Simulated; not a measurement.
The numbers below are computed, except where a source is named.
Ra37+, 51 electrons, occupied as [Kr] 4d10 4f5.

Level of theory: non-relativistic Kohn-Sham, PBE, spin-polarised, spherical densities, point nucleus; open shells are filled with parallel spins first (spin-orbit coupling, left out, can overturn this in heavy ions); relativity is left out, which matters for an element this heavy (a radial shooting solver on a logarithmic mesh with Libxc functionals).

Energy parts (eV):
| part | energy |
|---|---|
| total | -607851.77 |
| kinetic | 607767.92 |
| electron-nucleus | -1368125.66 |
| Hartree | 161985.20 |
| exchange-correlation | -9479.24 |

Orbitals (lengths in bohr, moments of r in powers of bohr; r(90%) holds 90 % of the orbital's charge):
orbital  occ.  eigenvalue (eV)  r(90%)
1s down     1        -92969.18  0.0305
1s up       1        -92969.17  0.0305
2s up       1        -17117.72   0.110
2s down     1        -17117.16   0.110
2p up       3        -16580.35  0.0980
2p down     3        -16580.02  0.0980
3s up       1        -5269.814   0.261
3s down     1        -5260.008   0.260
3p up       3        -5012.763   0.253
3p down     3        -5003.938   0.252
3d up       5        -4534.113   0.227
3d down     5        -4527.907   0.227
4s up       1        -2192.467   0.519
4s down     1        -2183.495   0.520
4p up       3        -2075.302   0.521
4p down     3        -2066.211   0.522
4d up       5        -1860.975   0.519
4d down     5        -1851.334   0.520
4f up       5        -1579.708   0.495
4f down     0        -1568.075   0.497

The highest occupied level is 4f up at -1579.7 eV. The spin density at the nucleus is -6.90 e/bohr^3 (1s 0.02, 2s -2.62, 3s -14.38, 4s 10.08).

Cost: the calculation behind this needed 0.16 s of wall time on one thread (processor not recorded).
